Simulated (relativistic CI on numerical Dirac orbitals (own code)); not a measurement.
Slater and spin-orbit integrals, Cm LVIII

Computed by Dirac-Coulomb-Breit CI, KLI orbitals optimised for each configuration, QED by a radiative potential, unscaled Slater integrals (own radial code, finite nucleus).

Slater integrals F^k, G^k are unscaled and averaged over j, outside the closed core [Ar] 3d10; ζ comes from projecting the Hamiltonian with its Breit term on Σ l·s of the shell.

- 4s²4p⁶4d³: F^2(4d,4d) = 345020, F^4(4d,4d) = 235170, ζ(4d) = 237370 cm⁻¹; <r>(4d) = 0.2882, <r^2>(4d) = 0.09515 (bohr units).
- 4s²4p⁶4d²4f: F^2(4d,4d) = 344830, F^4(4d,4d) = 235030, ζ(4d) = 237140, F^2(4d,4f) = 349430, F^4(4d,4f) = 226180, G^1(4d,4f) = 334710, G^3(4d,4f) = 237940, G^5(4d,4f) = 177040, ζ(4f) = 50594 cm⁻¹; <r>(4d) = 0.2884, <r^2>(4d) = 0.09527, <r>(4f) = 0.2636, <r^2>(4f) = 0.07825 (bohr units).
- 4s²4p⁵4d⁴: ζ(4p) = 2.0009e+06, F^2(4d,4d) = 344960, F^4(4d,4d) = 235120, F^2(4p,4d) = 343930, G^1(4p,4d) = 421910, G^3(4p,4d) = 270910, ζ(4d) = 236760 cm⁻¹; <r>(4p) = 0.2883, <r^2>(4p) = 0.09456, <r>(4d) = 0.2882, <r^2>(4d) = 0.09517 (bohr units).

(1) Give the Racah parameters of the d shell in 4s²4p⁶4d³.

Averages of the first 10 configurations, taken without configuration mixing, which lowers the lowest level and can move excited configurations by several eV; other configurations of the list can lie among them:

```
Configuration  Parity  States  Average energy above the lowest level (eV)
    4s²4p⁶4d³    even     120                                       136.0
  4s²4p⁶4d²4f     odd     630                                       472.5
    4s²4p⁵4d⁴     odd    1260                                       559.9
     4s4p⁶4d⁴    even     420                                       991.0
   4s4p⁶4d³4f     odd    3360                                      1324.3
 4s²4p⁶4d4f5s     odd     280                                      1496.3
  4s²4p⁶4d²5s    even      90                                      1160.8
  4s²4p⁶4d²5p     odd     270                                      1351.5
  4s²4p⁶4d²5d    even     450                                      1549.1
  4s²4p⁵4d³5s     odd    1440                                      1582.2
```

Answers

(1) B = F²/49 − 5F⁴/441 = 4375 cm⁻¹ and C = 35F⁴/441 = 18664 cm⁻¹.

Cost: the calculation behind this needed 2.5 s on one thread of Intel Xeon Platinum 8259CL (Skylake/Cascade Lake). The host was shared, so the time is rough.
